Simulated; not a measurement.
Neutral roentgenium, 111 electrons, occupied as [Rn] 5f14 6d10 7s1 (a chosen configuration; the ground configuration is not known).

Method: non-relativistic Kohn-Sham, LDA (Slater exchange, Perdew-Wang correlation), spin-polarised, spherical densities, point nucleus; open shells are filled with parallel spins first (spin-orbit coupling, left out, can overturn this in heavy ions); relativity is left out, which matters for an element this heavy; computed with a radial shooting solver on a logarithmic mesh with Libxc functionals.

Energy parts (hartree):
| part | energy |
|---|---|
| total | -40069.0450 |
| kinetic | 40060.0303 |
| electron-nucleus | -95017.4030 |
| Hartree | 15467.9143 |
| exchange-correlation | -579.5866 |

Orbitals (lengths in bohr, moments of r in powers of bohr; <r^-3> diverges for s and p1/2):
| orbital | occ. | eigenvalue (hartree) | <r> | <r^-3> |
|---|---|---|---|---|
| 1s up | 1 | -5449.005 | 0.01361 | - |
| 1s down | 1 | -5449.005 | 0.01361 | - |
| 2s up | 1 | -981.9603 | 0.05657 | - |
| 2s down | 1 | -981.9603 | 0.05657 | - |
| 2p up | 3 | -956.1044 | 0.04759 | 50520 |
| 2p down | 3 | -956.1043 | 0.04759 | 50520 |
| 3s up | 1 | -263.5507 | 0.1389 | - |
| 3s down | 1 | -263.5506 | 0.1389 | - |
| 3p up | 3 | -250.3212 | 0.1311 | 11900 |
| 3p down | 3 | -250.3211 | 0.1311 | 11900 |
| 3d up | 5 | -225.5052 | 0.1127 | 2210 |
| 3d down | 5 | -225.5052 | 0.1127 | 2210 |
| 4s up | 1 | -73.71190 | 0.2871 | - |
| 4s down | 1 | -73.71177 | 0.2871 | - |
| 4p up | 3 | -67.19809 | 0.2839 | 3360 |
| 4p down | 3 | -67.19796 | 0.2839 | 3360 |
| 4d up | 5 | -54.92508 | 0.2750 | 587.4 |
| 4d down | 5 | -54.92496 | 0.2750 | 587.4 |
| 4f up | 7 | -37.61758 | 0.2534 | 166.3 |
| 4f down | 7 | -37.61748 | 0.2534 | 166.3 |
| 5s up | 1 | -17.63658 | 0.5621 | - |
| 5s down | 1 | -17.63634 | 0.5621 | - |
| 5p up | 3 | -14.79803 | 0.5756 | 943.7 |
| 5p down | 3 | -14.79778 | 0.5755 | 943.7 |
| 5d up | 5 | -9.63664 | 0.6082 | 147.2 |
| 5d down | 5 | -9.63635 | 0.6082 | 147.2 |
| 5f up | 7 | -3.05627 | 0.6986 | 31.07 |
| 5f down | 7 | -3.05592 | 0.6986 | 31.07 |
| 6s up | 1 | -2.63875 | 1.190 | - |
| 6s down | 1 | -2.63829 | 1.190 | - |
| 6p up | 3 | -1.71790 | 1.299 | 176.7 |
| 6p down | 3 | -1.71697 | 1.298 | 176.9 |
| 6d up | 5 | -0.32567 | 1.788 | 15.70 |
| 6d down | 5 | -0.32003 | 1.772 | 15.95 |
| 7s up | 1 | -0.15620 | 3.597 | - |
| 7s down | 0 | -0.13628 | 3.631 | - |

The highest occupied level is 7s up at -4.250 eV. Spin moment in Bohr magnetons: 1. The density falls to 0.001 e/bohr^3 at r = 4.55 bohr.

Time and hardware: the calculation behind this needed 0.4 s of wall time on one thread (processor not recorded).
